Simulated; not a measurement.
Results of a calculation; reference values are marked as such.
Er, 68 electrons, occupied as [Xe] 4f12 6s2. Level of theory: scalar-relativistic Kohn-Sham, PBE, spin-polarised, spherical densities, point nucleus; open shells are filled with parallel spins first (spin-orbit coupling, left out, can overturn this in heavy ions) (a radial shooting solver on a logarithmic mesh with Libxc functionals).

Local quantities along the radius. ELF = 1/(1 + alpha^2) is the electron localisation function; alpha = (tau - tau_W)/tau_unif compares the Pauli kinetic energy density with that of the uniform gas (summed over spins). tau is taken from the large components.

r (bohr),ELF,alpha
0.001178,0.999,0.02413
0.001609,0.999,0.02580
0.002198,0.999,0.02877
0.003003,0.999,0.03386
0.004102,0.998,0.04267
0.005604,0.997,0.05873
0.007595,0.992,0.08932
0.01038,0.976,0.1576
0.01418,0.905,0.3242
0.01937,0.652,0.7310
0.02646,0.357,1.341
0.03614,0.395,1.239
0.04938,0.662,0.7138
0.06692,0.734,0.6027
0.09143,0.476,1.049
0.1249,0.373,1.296
0.1706,0.685,0.6774
0.2331,0.643,0.7454
0.3185,0.240,1.778
0.4351,0.613,0.7943
0.5897,0.683,0.6815
0.8056,0.391,1.247
1.101,0.410,1.200
1.503,0.566,0.8752
2.054,0.301,1.523
2.806,0.108,2.872
3.834,0.531,0.9399
5.195,0.934,0.2668
7.098,0.954,0.2201
9.697,0.735,0.6007
13.25,0.027,5.961

On this mesh the ELF has minima near r = 0.031, 0.11, 0.32, 0.95, 2.8 bohr, which separate the shells, and maxima near 0.057 (0.73), 0.20 (0.74), 0.51 (0.71), 1.5 (0.57), 6.1 (0.96).

Timing: the run behind this took 0.57 s of wall time on one thread of Arm Neoverse V2. The host was shared, so the time is rough.
